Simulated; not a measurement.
Reaction (formal exchange of groups at the Si–Sn bond): `C[SiH2][SnH2][CH3]` + `FBS` → `C[SiH2]B(F)S` + `[CH3][SnH3]`

Gas-phase electronic energies from the program, PBE0-D4/def2-TZVP geometries. CCSD(T)/CBS adds triple-zeta CCSD(T) − MP2 to the extrapolated MP2 energy (def2 sets, frozen cores). This one scheme is used for every species. Functionals use def2-TZVPP. def2 core potentials past Kr. For Sn outer-core shells are correlated without core-valence functions, which leaves a few kJ/mol of doubt a bond. One conformer a species, not always the lowest.

```tsv
level	ΔE (kcal/mol)
PBE0	10.7
HF/def2-TZVPP	11.3
SCS-MP2/def2-TZVPP	11.5
HF/def2-QZVPP	11.3
```

(1) What does CCSD(T)/CBS give? (Estimate.)

Largest T1 diagnostic among the species: 0.014.

Answers

(1) Computed: +11.7 kcal/mol. The listed levels differ from it by -1.0, -0.4, -0.2, -0.4 kcal/mol.

CCSD(T)/CBS has its own doubt, a few kJ/mol and more with outer-core shells, so smaller differences from it don't rank the levels.

Wall-clock time of a run on species here: CCSD(T)/def2-QZVPP single point, 3.1 min. It ran on 2 threads (processor not recorded). Development build of the program.
